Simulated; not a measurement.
All-electron atom: Ra V in [Hg] 6p4. Calculated with a radial shooting solver on a logarithmic mesh with Libxc functionals: scalar-relativistic Kohn-Sham, LDA (Slater exchange, Perdew-Wang correlation), spin-polarised, spherical densities, finite nucleus; open shells are filled with parallel spins first (spin-orbit coupling, left out, can overturn this in heavy ions); Fermi nuclear charge, rms radius 5.7211 fm.

Normalised radial functions P(r) = r R(r), r in bohr:

r	6s up	6p up
0.001376	0.0681	0.0030
0.001602	0.0747	0.0038
0.00185	0.0811	0.0048
0.002154	0.0880	0.0061
0.002487	0.0946	0.0077
0.002872	0.1010	0.0096
0.003344	0.1073	0.0122
0.003862	0.1124	0.0153
0.004496	0.1166	0.0194
0.005192	0.1189	0.0241
0.005996	0.1189	0.0299
0.006981	0.1158	0.0373
0.008062	0.1092	0.0457
0.009385	0.0975	0.0562
0.01084	0.0812	0.0678
0.01252	0.0595	0.0809
0.01457	0.0304	0.0961
0.01683	-0.0026	0.1114
0.01959	-0.0420	0.1273
0.02263	-0.0815	0.1409
0.02613	-0.1199	0.1512
0.03042	-0.1544	0.1558
0.03513	-0.1755	0.1515
0.0409	-0.1792	0.1345
0.04723	-0.1594	0.1043
0.05455	-0.1140	0.0592
0.06351	-0.0393	-0.0028
0.07334	0.0496	-0.0701
0.0847	0.1418	-0.1368
0.09861	0.2207	-0.1923
0.1139	0.2544	-0.2156
0.1326	0.2257	-0.1948
0.1531	0.1311	-0.1259
0.1768	-0.0158	-0.0155
0.2058	-0.1885	0.1229
0.2377	-0.3157	0.2393
0.2768	-0.3547	0.3036
0.3196	-0.2707	0.2783
0.3691	-0.0781	0.1616
0.4297	0.1861	-0.0361
0.4963	0.4097	-0.2425
0.5777	0.5251	-0.4100
0.6672	0.4651	-0.4622
0.7706	0.2396	-0.3807
0.8971	-0.1184	-0.1595
1.036	-0.4795	0.1312
1.206	-0.7836	0.4501
1.393	-0.9353	0.6954
1.609	-0.9376	0.8374
1.873	-0.8063	0.8554
2.163	-0.6105	0.7614
2.518	-0.3937	0.5875
2.908	-0.2244	0.4024
3.358	-0.1093	0.2399
3.909	-0.0423	0.1177
4.515	-0.0141	0.0504
5.256	-0.0034	0.0167
6.07	-0.0007	0.0047

6s up: eigenvalue -70.989 eV, 5 radial nodes at r = 0.0167, 0.0678, 0.174, 0.387, 0.856 bohr, <r> = 1.62 bohr, 90 % of the charge inside 2.29 bohr. 6p up: eigenvalue -50.877 eV, 4 radial nodes at r = 0.0631, 0.180, 0.419, 0.974 bohr, <r> = 1.93 bohr, 90 % of the charge inside 2.74 bohr.

Time and hardware: the calculation behind this took 0.3 s (wall time) on one thread (processor not recorded).
